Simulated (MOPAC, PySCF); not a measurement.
Stepwise substitution at one centre (B Cl-CH3). Isolated molecules, 0 K electronic values unless said otherwise. Strings in code marks are SMILES.

Quantity: vertical ionisation energy (energy after one electron is removed minus that of the parent at the parent's geometry), in eV.

Level 1: B3LYP-D3(BJ)/def2-TZVP // PBE0-D4/def2-TZVP (PySCF)
Level 2: minus the HOMO energy of HF/3-21G // PBE0-D4/def2-TZVP (PySCF)
Level 3: minus the HOMO energy of PBE-D3(BJ)/def2-TZVP // PBE0-D4/def2-TZVP (PySCF)
Level 4: minus the HOMO energy of PM6 // PBE0-D4/def2-TZVP (MOPAC)

```csv
species,level 1,level 2,level 3,level 4
`CB(Cl)Cl`,11.18,12.51,7.51,11.05
`CB(C)Cl`,10.50,11.64,6.90,10.41
```
